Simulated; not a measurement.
Correlation energies from several functionals, in hartree. Species: Mt4+ [Rn] 5f14 6d5; Mn [Ar] 3d5 4s2; Bh [Rn] 5f14 6d5 7s2. All-electron calculation, non-relativistic Kohn-Sham, PBE, spin-polarised, spherical densities, point nucleus. Program: a radial shooting solver on a logarithmic mesh with Libxc functionals. Every spin shell is full or empty, so the densities are truly spherical. Functionals are evaluated on that one density, not self-consistently.

functional     Mt4+       Mn       Bh
PW92        -11.601  -2.0527  -11.543
VWN5        -11.646  -2.0627  -11.588
Chachiyo    -11.485  -2.0124  -11.424
PBEsol      -7.7940  -1.2050  -7.7625
PW91        -7.5027  -1.1376  -7.4601
AM05        -11.013  -1.8799  -10.947
TPSS        -7.0079  -1.0469  -6.9725
SCAN        -7.0544  -1.0584  -7.0509
r2SCAN      -7.0526  -1.0664  -7.0528
B95         -8.8045  -1.2340  -8.7275

Timing: 3 timed runs behind this took 0.27 to 0.57 s of wall time each, on one thread (processor not recorded).
